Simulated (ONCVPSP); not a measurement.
PBEsol ONCV dataset for Te, scalar-relativistic all-electron reference.

```json
{
  "Element": "tellurium (Te)",
  "Generator": "ONCVPSP 4.0.1",
  "Type": "optimised norm-conserving Vanderbilt (ONCV)",
  "Functional": "PBEsol",
  "Relativity": "scalar-relativistic",
  "Frozen core": "[Kr] 4d10",
  "Valence charge": "6",
  "Reference configuration": "5s2 5p4",
  "Partial waves": "5s: rc 1.65 bohr, ncon 4, nbas 8, qcut 5.1 1/bohr, 2 projectors, debl 3 Ha; 5p: rc 1.65 bohr, ncon 3, nbas 6, qcut 5.2 1/bohr, local",
  "Local potential": "the p channel",
  "Core correction": "Teter function, fcfact 5, rcfact 1.75"
}
```

All-electron outer shells of the reference configuration (PBEsol, scalar-relativistic, ld1.x):

| shell | level (eV) | outermost node (bohr) | outermost maximum (bohr) |
| --- | --- | --- | --- |
| 4p | -114.23 | 0.38 | 0.74 |
| 4d | -41.59 | 0.36 | 0.81 |
| 5s | -15.15 | 0.91 | 1.80 |
| 5p | -5.97 | 1.00 | 2.17 |

(1) Is a potential produced?

Results:

(1) No. ONCVPSP 4.0.1 stopped with "ERROR pspot: first pseudo wave function has node, program will stop": the optimised pseudo-wave of the first projector has a node, so the radial equation cannot be inverted for a potential. It happened in the s channel.

Time and hardware: the ONCVPSP run behind this lasted 0.23 s of wall time on one thread (processor not recorded).
